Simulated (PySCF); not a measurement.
Species: Ti(SMe)4, C₄H₁₂S₄Ti (singlet state).
Bonds: Ti1–S2, Ti1–S7, Ti1–S12, Ti1–S17, S2–C3, S7–C8, S12–C13, S17–C18. Hydrogens: H4, H5, H6 on C3; H9, H10, H11 on C8; H14, H15, H16 on C13; H19, H20, H21 on C18.

The closed-shell ground state was solved at several levels (PySCF, density fitting, gas phase, non-relativistic). Geometry: PBE0-D3(BJ)/def2-SVP; no solvent, vibrations or thermal averaging.

```
                          level  basis functions  HOMO (eV)  LUMO (eV)  gap (eV)  dipole (D)
B3LYP/pcSseg-1 (pcSseg-2 on Ti)              297      -6.80      -2.65      4.15        0.89
  PBE/pcSseg-1 (pcSseg-2 on Ti)              297      -5.91      -3.32      2.59        0.85
              wB97X-D/def2-SVPD              318      -8.80      -0.81      7.99        0.91
```

(1) What might PBE0/pcSseg-1 (pcSseg-2 on Ti) (297 basis functions) give for the same quantities?

(2) Over all these levels, which gives the widest orbital gap and which the narrowest?

(3) In the pcSseg-1 (pcSseg-2 on Ti) basis, how does the gap go with the fixed share of exact exchange?

(4) How far do the dipole and the HOMO energy spread over the levels?

Results:

(1) HOMO -7.06 eV, LUMO -2.48 eV, gap 4.58 eV, dipole 0.93 D.

(2) wB97X-D/def2-SVPD (range-separated hybrid) has the widest, 7.99 eV, and PBE/pcSseg-1 (pcSseg-2 on Ti) (GGA) the narrowest, 2.59 eV. Functional and basis both differ between the two, so the spread mixes both effects.

(3) PBE (0 %) 2.59 eV; B3LYP (20 %) 4.15 eV; PBE0 (25 %) 4.58 eV. Each rise in the share widens the gap here.

(4) The dipole runs from 0.85 to 0.93 D (mean 0.90 D) and the HOMO from -8.80 to -5.91 eV.

Wall-clock times with 21 atoms in the input: B3LYP/pcSseg-1 Ti:pcSseg-2 NMR shielding, 42 s; PBE/pcSseg-1 Ti:pcSseg-2 NMR shielding, 47 s; PBE0/pcSseg-1 Ti:pcSseg-2 NMR shielding, 60 s; TDDFT wB97X-D/def2-SVPD, 88 s. They ran on 2 threads of Intel Xeon 6975P-C. This isn't a like-for-like benchmark. The hosts were shared with other jobs, which can slow a run.
